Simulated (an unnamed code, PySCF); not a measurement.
The PySCF input:
```python
from pyscf import gto, scf, dft

mol = gto.Mole()
mol.atom = '''
    C     0.000000    0.000000    0.000000
    H     1.080145   -0.221601    0.001602
    H    -0.731980   -0.824630   -0.003806
    H    -0.348166    1.046231    0.002204
'''
mol.basis = '6-311g**'
mol.charge = 1
mol.spin = 0
mol.verbose = 4
mol.build()

mf = dft.RKS(mol)
mf.xc = 'wb97m_v'
mf.grids.atom_grid = (99, 590)
mf.grids.prune = None
mf.kernel()
```

### Question
Write the same job for the unnamed code.

### Answer
One answer among several that fit: 
Unnamed-code input:
```yaml
crystal:
  periodic: [false, false, false]
  atoms:
    - {symbol: C, position_ang: [0.00000000, 0.00000000, 0.00000000]}
    - {symbol: H, position_ang: [1.08014530, -0.22160089, 0.00160170]}
    - {symbol: H, position_ang: [-0.73197963, -0.82463006, -0.00380554]}
    - {symbol: H, position_ang: [-0.34816567, 1.04623095, 0.00220384]}
basis:
  gaussian:
    orbitals: 6-311G__.json
hamiltonian:
  xc: {name: wB97M-V}
total_charge: 1
accuracy: high
```
The basis file holds 6-311G** in the JSON format of the Basis Set Exchange.

Both were run: PySCF gave -39.457432 Eh and the unnamed code -39.457432 Eh, 0.000 mEh apart.
